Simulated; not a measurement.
Program: an electronic-structure code. Geometries: PBE0-D4/def2-TZVP. ΔE: electronic, gas phase. CBS: MP2 limit from def2 TZ/QZ plus the TZ coupled-cluster correction, frozen cores. Functionals use def2-TZVPP. Elements past krypton have def2 core potentials. For Sn outer-core shells are correlated without core-valence functions, which leaves a few kJ/mol of doubt a bond. One conformer a species, not always the lowest.

Consider the substitution at a C–Sn bond: `[CH3][SnH]([CH3])[AlH2]` + `O[SiH](S)Cl` → `CO[SiH](S)Cl` + `[CH3][SnH2][AlH2]`.

`[CH3][SnH]([CH3])[AlH2]`:

```xyz
13

C     0.001   -1.141   -1.676
Sn   -0.495    0.205   -0.069
C    -0.357   -0.914    1.767
Al    0.957    2.440   -0.054
H    -0.101   -0.641   -2.639
H     1.028   -1.491   -1.569
H    -0.669   -2.002   -1.651
H    -2.160    0.612   -0.266
H    -1.027   -1.774    1.720
H    -0.640   -0.292    2.616
H     0.663   -1.270    1.915
H     1.078    3.327    1.262
H     1.722    2.940   -1.357
```

`O[SiH](S)Cl`:

Z-matrix (Å, degrees):
```
Si
S 1 2.127
Cl 1 2.054 2 108.5
O 1 1.628 2 108.5 3 -122.4
H 1 1.471 2 114.2 3 119.7
H 2 1.343 1 93.9 3 -32.2
H 4 0.960 1 118.1 2 53.6
```

`CO[SiH](S)Cl`:

```xyz
10

C     0.465    1.521   -0.077
O     0.890    0.172   -0.051
Si   -0.066   -1.093   -0.411
S    -1.816   -1.174    0.789
Cl    1.119   -2.730   -0.145
H    -0.410    1.672    0.564
H     0.216    1.837   -1.095
H     1.286    2.135    0.291
H    -0.556   -1.057   -1.806
H    -1.129   -1.283    1.940
```

`[CH3][SnH2][AlH2]`:

Z-matrix (Å, degrees):
```
C
Sn 1 2.152
H 1 1.090 2 110.0
H 1 1.090 2 109.7 3 -120.0
H 1 1.090 2 110.0 3 120.0
Al 2 2.662 1 114.5 3 -59.2
H 2 1.718 1 107.4 3 176.9
H 2 1.719 1 107.3 3 64.0
H 6 1.590 2 120.7 1 -175.7
H 6 1.591 2 120.9 1 4.4
```

| level | ΔE (kcal/mol) |
| --- | --- |
| PBE-D4 | 18.3 |
| ωB97M-V | 18.1 |
| B2PLYP | 18.4 |
| PBE | 18.3 |

(1) What does CCSD(T)/CBS give? (An estimate is asked.)

Largest T1 diagnostic among the species: 0.012.

## Answers

(1) Computed: +20.3 kcal/mol. The listed levels differ from it by -2.0, -2.2, -1.9, -2.0 kcal/mol.

In def2-TZVPP, CCSD(T) changes the Hartree–Fock value by +4.1 kcal/mol (the triples alone add +0.5 kcal/mol) and MP2 changes it by +6.4 kcal/mol.

CCSD(T)/CBS has its own doubt, a few kJ/mol and more with outer-core shells, so smaller differences from it don't rank the levels.

Wall-clock times of runs on species here (7 to 13 atoms): PBE-D4/def2-TZVPP single point (4 runs), 3.1 to 6 s each on 2 to 4 threads; PBE0-D4/def2-TZVPP single point (4 runs), 4 to 6.5 s each on 2 to 4 threads; B97M-V/def2-TZVPP single point (3 runs), 12 to 15 s each on 2 threads; PBE0-D4/def2-TZVP relaxation (4 runs), 45 s to 2.5 min each on 2 to 4 threads, plus one NVIDIA H100 GPU for one of the runs; CCSD(T)/def2-TZVPP single point (4 runs), 15 s to 5.1 min each on 2 to 4 threads, plus one NVIDIA H100 GPU for one of the runs; PBE0-D4/def2-TZVP vibrational analysis (3 runs), 1.8 to 2.8 min each on 2 threads, plus one NVIDIA H100 GPU for one of the runs. They ran on AMD EPYC 7R13 or Arm Neoverse V1. The hosts and some GPUs were shared, and the program was a development build.
